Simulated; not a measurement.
Cm4+, 92 electrons, occupied as [Hg] 5f7 6p5 (not the ground configuration). Method: scalar-relativistic Kohn-Sham, PBE, spin-unpolarised, spherical densities, point nucleus; computed with a radial shooting solver on a logarithmic mesh with Libxc functionals.

Normalised radial functions P(r) = r R(r), r in bohr:

| r | 5f |
|---|---|
| 0.0007171 | 0.0000 |
| 0.0009718 | 0.0000 |
| 0.001328 | 0.0000 |
| 0.001814 | 0.0000 |
| 0.002458 | 0.0000 |
| 0.003358 | 0.0000 |
| 0.004551 | 0.0000 |
| 0.006218 | 0.0000 |
| 0.008495 | 0.0001 |
| 0.01151 | 0.0003 |
| 0.01573 | 0.0009 |
| 0.02149 | 0.0026 |
| 0.02912 | 0.0071 |
| 0.03978 | 0.0190 |
| 0.05435 | 0.0474 |
| 0.07366 | 0.1056 |
| 0.1006 | 0.2122 |
| 0.1364 | 0.3574 |
| 0.1863 | 0.4896 |
| 0.2545 | 0.4789 |
| 0.345 | 0.2173 |
| 0.4713 | -0.2780 |
| 0.6438 | -0.7725 |
| 0.8726 | -0.9927 |
| 1.192 | -0.8910 |
| 1.629 | -0.6059 |
| 2.207 | -0.3174 |
| 3.015 | -0.1165 |
| 4.086 | -0.0276 |
| 5.583 | -0.0032 |
| 7.627 | -0.0001 |

5f: eigenvalue -44.167 eV, 1 radial node at r = 0.400 bohr, <r> = 1.17 bohr, 90 % of the charge inside 1.84 bohr.

Time and hardware: the run behind this took 0.27 s of wall time on one thread of Arm Neoverse N1. The host was shared with other jobs.
